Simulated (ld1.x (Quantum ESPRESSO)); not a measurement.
Varying the TM potential for plutonium (Pu)

Base potential:

| Property | Result |
| --- | --- |
| Element | Pu |
| Generator | ld1.x (Quantum ESPRESSO) 7.5 |
| Type | norm-conserving Troullier–Martins (Kleinman–Bylander form) |
| Functional | PBE |
| Relativity | scalar-relativistic |
| Frozen core | [Xe] 4f14 5d10 |
| Valence charge | 16 |
| Reference configuration | 5f6 6s2 6p6 6d1 7s1 7p0 |
| Partial waves | 6s (bound): rc 2.10 bohr; 6d (bound): rc 3.50 bohr; 5f (bound): rc 1.10 bohr; 6p (bound): rc 1.85 bohr |
| Local potential | the p channel |
| Core correction | none |

Occupied shells without a wave of their own: 7s. They enter only through the test configuration that unscreens the potential.

All-electron outer shells of the reference configuration (PBE, scalar-relativistic, ld1.x):

| shell | level (eV) | outermost node (bohr) | outermost maximum (bohr) |
| --- | --- | --- | --- |
| 5p | -222.60 | 0.39 | 0.67 |
| 5d | -105.55 | 0.41 | 0.76 |
| 6s | -48.51 | 0.75 | 1.29 |
| 6p | -21.92 | 0.85 | 1.56 |
| 7s | -3.69 | 1.70 | 3.51 |
| 5f | -1.53 | 0.42 | 0.99 |
| 6d | -1.11 | 1.03 | 2.51 |
| 7p | -0.96 | 2.19 | 5.37 |

Cutoffs, loose and tight: the cutoffs (Ry, on a coarse ladder) from which the occupation-weighted sum of valence levels, in a spherical-Bessel basis at the reference potential, stays within 10 and 1 mRy of its value at 400 Ry. They do not see the model core or the augmentation charge, which bear on the density cutoff. Test errors are all-electron minus pseudo excitation energies from the reference, over the configurations 5f6 6s2 6p6 6d0 7s2 7p0; 5f6 6s2 6p6 6d0 7s1 7p0; 5f6 6s2 6p6 6d0 7s0 7p0; 5f6 6s2 6p6 6d0 7s0 7p1; 5f6 6s2 6p5 6d0 7s2 7p0; 5f6 6s2 6p6 6d0 7s1 7p1; 5f7 6s2 6p6 6d0 7s0 7p0. A dash means not determined; rows that change the core or the reference have their own tests. The largest error is taken over the tests solved by every variant that gives reliable tests at all: 5f6 6s2 6p5 6d0 7s2 7p0; 5f6 6s2 6p6 6d0 7s0 7p0; 5f6 6s2 6p6 6d0 7s1 7p0; 5f6 6s2 6p6 6d0 7s2 7p0; 5f7 6s2 6p6 6d0 7s0 7p0.

| change | outcome | cutoff, loose | cutoff, tight | bound ghosts | largest test error (meV) |
| --- | --- | --- | --- | --- | --- |
| base | generated, misses its reference levels by 0.22 eV | 160 Ry | 180 Ry | none | -417 |
| all radii scaled by about 0.76 (s 1.60, p 1.40, d 2.66, f 0.84 bohr) | failed: the pseudo-atom did not reach self-consistency | – | – | – | – |
| all radii scaled by about 0.87 (s 1.82, p 1.60, d 3.02, f 0.96 bohr) | failed: run_pseudo: Errors in PS-KS equation | – | – | – | – |
| all radii scaled by about 1.18 (s 2.48, p 2.18, d 4.12, f 1.30 bohr) | generated, misses its reference levels by 0.75 eV | 140 Ry | 160 Ry | none | -1366 |
| all radii scaled by about 1.27 (s 2.68, p 2.36, d 4.46, f 1.40 bohr) | generated, misses its reference levels by 1.15 eV | 120 Ry | 140 Ry | none | -2028 |
| all radii scaled by about 1.35 (s 2.82, p 2.50, d 4.72, f 1.48 bohr) | failed: the pseudo-atom did not reach self-consistency | – | – | – | – |

(1) What comes out with this change to the base: all radii scaled by about 1.06 (s 2.24, p 1.96, d 3.72, f 1.16 bohr)?

Answers

(1) outcome: generated, misses its reference levels by 0.38 eV; cutoff, loose: 160 Ry; cutoff, tight: 160 Ry; bound ghosts: none; largest test error (meV): -712.

Reading the sweep of the scale of all radii (base = 1) (base included, trends over the rows without a ghost): The loose cutoff falls from 160 Ry at 1 to 120 Ry at 1.27. A larger radius leaves more room for a smooth pseudo-wave, so fewer plane waves are needed; a smaller one forces it to follow the all-electron wave where it bends sharply. The generation fails at 0.76, 0.87, 1.35.

Cost: 7 timed runs behind this (3 unconverged or failed) lasted 0.62 to 3.1 s of wall time each (median 2.5 s), on one thread (processor not recorded).
